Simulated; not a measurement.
A set of 12 reactions (hydrolysis), with CCSD(T)/CBS values in kJ/mol:

| reaction | ΔE |
| --- | --- |
| `O[SiH](O)N[SiH2]F` + H₂O → `O[SiH2]N[SiH](O)O` + H–F | 41.0 |
| `[NH2][SbH][NH2]` + H₂O → `[NH2][SbH][OH]` + NH₃ | -27.6 |
| `C=C(O)CCl` + H₂O → `C=C(O)O` + `CCl` | 23.0 |
| `[NH]=[Nb]([NH2])([NH2])[F]` + H₂O → `[NH]=[Nb]([NH2])([OH])[F]` + NH₃ | -48.2 |
| `OB[CH2][AlH2]` + H₂O → `OBCO` + `[AlH3]` | 128.1 |
| `Brc1ccccc1` + H₂O → `Oc1ccccc1` + HBr | 15.5 |
| `O[SiH](F)[SiH2]F` + H₂O → `O[SiH2][SiH](O)F` + H–F | 37.5 |
| `C=[C]([AlH2])[SiH2]S` + H₂O → `C=[C]([AlH2])[SiH2]O` + H₂S | -11.4 |
| `[NH2][Al]([Br])[Br]` + H₂O → `[OH][Al]([Br])[Br]` + NH₃ | -36.6 |
| `[SiH3]O[CH]([SiH3])[InH2]` + H₂O → `OC([SiH3])O[SiH3]` + `[InH3]` | 58.1 |
| `C=C(O)[SiH2]C=O` + H₂O → `C=C(O)[SiH2]O` + `C=O` | -109.0 |
| `[SiH3][SiH]1CS1` + H₂O → `O[SiH]1CS1` + SiH₄ | -90.6 |

Computed with an electronic-structure code on PBE0-D4/def2-TZVP structures; ΔE is electronic, products minus reactants. CCSD(T)/CBS adds triple-zeta CCSD(T) − MP2 to the extrapolated MP2 energy (def2 sets, frozen cores). This one scheme is used for every species. DFT in def2-TZVPP. B3LYP here is the variant with VWN-RPA as its local correlation; programs differ in this. def2 core potentials past Kr. For Br, In, Nb, Sb outer-core shells are correlated without core-valence functions, which leaves a few kJ/mol of doubt a bond. Scalar relativity is left out up to krypton. Each species was taken in one conformer, which may not be the lowest. Close contacts that the SMILES don't draw, and that count in the energies: S···Al 2.57 Å in `C=[C]([AlH2])[SiH2]S`.

Give the mean, mean absolute and largest difference (level minus CCSD(T)/CBS, kJ/mol) for: PBE-D4, r2SCAN-D4, B3LYP-D4, ωB97X-V, ωB97M-V, PBE, r2SCAN, PBE0, B3LYP, SCS-MP2/def2-TZVPP, CCSD(T)/def2-TZVPP, HF/def2-QZVPP, MP2/def2-QZVPP, CCSD/CBS(def2). (An estimate is asked.)

Computed: 
```
             level   mean  mean absolute  largest
            PBE-D4   -0.9            9.4     20.4
         r2SCAN-D4   -5.5            7.2    -22.0
          B3LYP-D4   -6.7            7.0    -24.8
           ωB97X-V   -8.4            8.8    -30.8
           ωB97M-V   -7.0            7.0    -24.8
               PBE   -3.3           10.0    -25.7
            r2SCAN   -6.2            7.7    -23.5
              PBE0   -4.4            8.1    -26.8
             B3LYP  -10.6           12.3    -35.2
SCS-MP2/def2-TZVPP   -4.7            5.4    -13.7
CCSD(T)/def2-TZVPP   -3.6            3.9    -14.7
     HF/def2-QZVPP  -18.7           22.3    -53.9
    MP2/def2-QZVPP    1.5            4.1     11.5
    CCSD/CBS(def2)   -2.1            2.6     -6.9
```

The largest T1 diagnostic in the set is 0.020, for `[NH]=[Nb]([NH2])([OH])[F]` (customary mark 0.02).

CCSD(T)/CBS is a level of theory with its own doubt, and the functionals carry their triple-zeta basis error, so these figures describe this set and don't rank the functionals.

Wall-clock times of runs on species here (2 to 14 atoms): PBE-D4/def2-TZVPP single point (34 runs), 0.2 to 14 s each on 2 to 4 threads, plus one NVIDIA H100 GPU for 5 of the runs; B97M-V/def2-TZVPP single point (31 runs), 0.45 to 20 s each on 2 to 4 threads, plus one NVIDIA H100 GPU for 3 of the runs; wB97M-V/def2-TZVPP single point (34 runs), 0.55 to 28 s each on 2 to 4 threads, plus one NVIDIA H100 GPU for 5 of the runs; PBE0-D4/def2-TZVP vibrational analysis (31 runs), 0.8 s to 3.7 min each on 2 to 4 threads, plus one NVIDIA H100 GPU for 3 of the runs. They ran on various AMD EPYC, Arm Neoverse and Intel Xeon processors (where recorded). Some hosts and some GPUs were shared with other jobs. The program was a development build.
